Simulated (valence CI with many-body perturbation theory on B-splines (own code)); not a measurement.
E1 line list for Ac84+

Computed by configuration interaction combined with many-body perturbation theory (CI+MBPT): three valence electrons over a frozen Dirac-Fock core [He], a basis of 11 s, 11 p, 10 d, 8 f, 5 g, 2 h functions for each j, with the one-electron correlation potential Σ1 (screened to all orders), the two-electron term Σ2, the three-electron term Σ3, Breit, model QED; selected single and double excitations, second order for the rest, scaled by the run's own slope (own B-spline code, finite nucleus).

No measured spectrum was set against this ion. As an estimate, large intervals hold to a few tenths of a per cent, small ones and those within an open d or f shell to about a per cent.

Lines 201 to 250 of 587 in falling wavelength, among levels below 25864 eV, chosen from the strongest by gf and those to the six lowest levels. Wavelengths and rates use the calculated energies. Electric multipoles are in the length gauge with retardation, E1 and E2 with the static RPA response of the core. Weak lines are less certain than strong ones. Lines between different terms over intervals too small for the method are left out, as are lines whose strength nearly cancels. The highest levels of a list are the least certain.

Levels are named by their leading jj configuration (3d3/2^4 stands for four electrons in 3d with j = 3/2), which in mixed levels can hold well under half, so a name can repeat and another be missing. Letters in brackets count levels of one name in rising energy.

```tsv
λ vac (nm)	Upper	Lower	A (s⁻¹)	log gf	Branch %
0.5198	(2s 2p1/2 5d5/2) J=7/2	(2s 2p1/2 4p3/2) J=5/2	7.37e+13	0.38	9.5
0.5198	(2s 2p1/2 5d5/2) J=5/2 [b]	(2s 2p1/2 4p3/2) J=3/2 [b]	6.24e+13	0.18	8.0
0.5197	(2s 2p1/2 5d5/2) J=5/2 [a]	(2s 2p1/2 4p3/2) J=3/2 [a]	7.32e+13	0.25	9.4
0.5196	(2s 2p1/2 5d5/2) J=3/2	(2s 2p1/2 4p3/2) J=3/2 [b]	1.70e+13	-0.56	2.2
0.5195	(2s 2p1/2 5d5/2) J=5/2 [b]	(2s 2p1/2 4p3/2) J=5/2	1.11e+13	-0.57	1.4
0.5192	(2s^2 5d5/2) J=5/2	(2s^2 4p3/2) J=3/2	7.34e+13	0.25	9.4
0.4839	(2s 2p1/2 5p1/2) J=3/2	(2s 2p1/2 4s) J=1/2 [b]	2.06e+13	-0.54	5.3
0.4823	(2p1/2^2 5p1/2) J=1/2	(2p1/2^2 4s) J=1/2	4.52e+13	-0.50	9.0
0.4820	(2s 2p1/2 5p1/2) J=1/2 [a]	(2s 2p1/2 4s) J=1/2 [a]	4.64e+13	-0.49	13.0
0.4817	(2s 2p1/2 5p1/2) J=3/2	(2s 2p1/2 4s) J=3/2	2.64e+13	-0.44	6.7
0.4811	(2s^2 5p1/2) J=1/2	(2s^2 4s) J=1/2	4.76e+13	-0.48	22.4
0.4804	(2s 2p1/2 5p1/2) J=1/2 [b]	(2s 2p1/2 4s) J=3/2	4.11e+13	-0.55	14.4
0.4514	(2s 2p1/2 5d3/2) J=3/2 [b]	(2s 2p1/2 4p1/2) J=1/2 [b]	2.64e+13	-0.49	3.0
0.4512	(2s 2p1/2 5d3/2) J=1/2	(2s 2p1/2 4p1/2) J=1/2 [b]	4.07e+13	-0.60	3.5
0.4495	(2s^2 5d3/2) J=3/2	(2s^2 4p1/2) J=1/2	4.74e+13	-0.24	4.9
0.4495	(2p1/2^2 5d3/2) J=3/2	(2p1/2^2 4p1/2) J=1/2	4.61e+13	-0.25	13.5
0.4494	(2s 2p1/2 5d3/2) J=3/2 [a]	(2s 2p1/2 4p1/2) J=1/2 [a]	4.65e+13	-0.25	8.2
0.4490	(2s 2p1/2 5d3/2) J=5/2	(2s 2p1/2 4p1/2) J=3/2	4.72e+13	-0.07	13.9
0.4486	(2s 2p1/2 5d3/2) J=3/2 [b]	(2s 2p1/2 4p1/2) J=3/2	2.07e+13	-0.60	2.3
0.4446	(2p1/2^2 5p3/2) J=3/2	(2p1/2^2 4s) J=1/2	1.91e+13	-0.65	5.6
0.4444	(2s 2p1/2 5p3/2) J=3/2 [a]	(2s 2p1/2 4s) J=1/2 [a]	1.96e+13	-0.63	8.8
0.4441	(2s^2 5p3/2) J=3/2	(2s^2 4s) J=1/2	2.00e+13	-0.63	17.3
0.4440	(2s 2p1/2 5p3/2) J=5/2	(2s 2p1/2 4s) J=3/2	2.00e+13	-0.45	17.8
0.3308	(2p3/2^2 3d5/2) J=7/2	(2s 2p3/2 3d5/2) J=5/2 [b]	2.31e+13	-0.52	15.2
0.3307	(2p3/2^2 3p3/2) J=5/2	(2s 2p3/2 3p3/2) J=3/2 [b]	3.29e+13	-0.49	3.2
0.3292	(2s 2p3/2^2) J=5/2	(2s^2 2p3/2) J=3/2	1.89e+13	-0.73	97.6
0.3290	(2p3/2^2 3d5/2) J=9/2	(2s 2p3/2 3d5/2) J=7/2 [b]	4.83e+13	-0.11	32.5
0.3290	(2p3/2^2 3d5/2) J=7/2	(2s 2p3/2 3d5/2) J=7/2 [b]	1.93e+13	-0.60	12.7
0.3286	(2p3/2^2 3p3/2) J=7/2	(2s 2p3/2 3p3/2) J=5/2 [b]	5.93e+13	-0.11	5.9
0.3282	(2p3/2^2 3s) J=5/2	(2s 2p3/2 3s) J=3/2 [b]	4.98e+13	-0.32	12.7
0.3277	(2p3/2^2 3d3/2) J=7/2	(2s 2p3/2 3d3/2) J=5/2 [b]	5.03e+13	-0.19	1.4
0.3276	(2p3/2^2 3p1/2) J=5/2	(2s 2p3/2 3p1/2) J=3/2 [b]	5.66e+13	-0.26	3.2
0.3276	(2p3/2^2 3p1/2) J=3/2	(2s 2p3/2 3p1/2) J=1/2	4.78e+13	-0.51	2.7
0.3273	(2p3/2^2 3d3/2) J=3/2 [a]	(2s 2p3/2 3d3/2) J=3/2 [b]	3.70e+13	-0.62	1.0
0.3272	(2p3/2^2 3d3/2) J=5/2	(2s 2p3/2 3d3/2) J=3/2 [b]	4.03e+13	-0.41	1.0
0.3264	(2p3/2^2 3d5/2) J=5/2 [a]	(2s 2p3/2 3d5/2) J=3/2 [b]	2.58e+13	-0.61	0.6
0.3263	(2p3/2^2 3d5/2) J=5/2 [a]	(2s 2p3/2 3d5/2) J=5/2 [b]	3.04e+13	-0.54	0.7
0.3263	(2p3/2^2 3d5/2) J=3/2	(2s 2p3/2 3d5/2) J=3/2 [b]	3.91e+13	-0.60	0.8
0.3262	(2p1/2 2p3/2^2) J=3/2	(2s 2p1/2 2p3/2) J=1/2	4.86e+13	-0.51	39.3
0.3259	(2p3/2^2 3s) J=3/2	(2s 2p3/2 3s) J=1/2	4.71e+13	-0.52	5.1
0.3253	(2p3/2^2 3p3/2) J=3/2 [a]	(2s 2p3/2 3p3/2) J=1/2 [b]	4.90e+13	-0.51	4.9
0.3245	(2p1/2 2p3/2^2) J=5/2	(2s 2p1/2 2p3/2) J=3/2 [b]	5.99e+13	-0.25	50.1
0.3234	(2p1/2 2p3/2 3d5/2) J=3/2 [a]	(2s 2p1/2 3d5/2) J=3/2	3.10e+13	-0.71	1.2
0.3234	(2p1/2 2p3/2 3d5/2) J=5/2 [a]	(2s 2p1/2 3d5/2) J=5/2 [b]	2.51e+13	-0.63	0.8
0.3230	(2p3/2^3) J=3/2	(2s 2p3/2^2) J=3/2	1.22e+14	-0.12	65.7
0.3230	(2p1/2 2p3/2 3s) J=3/2 [b]	(2s 2p1/2 3s) J=1/2 [b]	4.56e+13	-0.54	5.3
0.3229	(2p1/2 2p3/2 3d3/2) J=5/2 [a]	(2s 2p1/2 3d3/2) J=5/2	3.15e+13	-0.53	6.1
0.3228	(2p1/2 2p3/2 3d5/2) J=9/2	(2s 2p1/2 3d5/2) J=7/2	5.13e+13	-0.10	56.2
0.3228	(2p1/2 2p3/2 3p3/2) J=7/2	(2s 2p1/2 3p3/2) J=5/2	5.51e+13	-0.16	4.2
0.3217	(2p1/2 2p3/2 3d5/2) J=5/2 [b]	(2s 2p1/2 3d5/2) J=3/2	2.30e+13	-0.67	0.4
```

How does gf follow from A for the line at 0.4446 nm?

gf = 1.4992 × (2J+1)_upper × A / σ², with σ = 22493054 cm⁻¹ and 2J+1 = 4: gf = 0.226.

The run behind this took 33 s of wall time on one thread of AMD EPYC 9R45 (Zen 5). The host was shared with other jobs, which can slow a run.
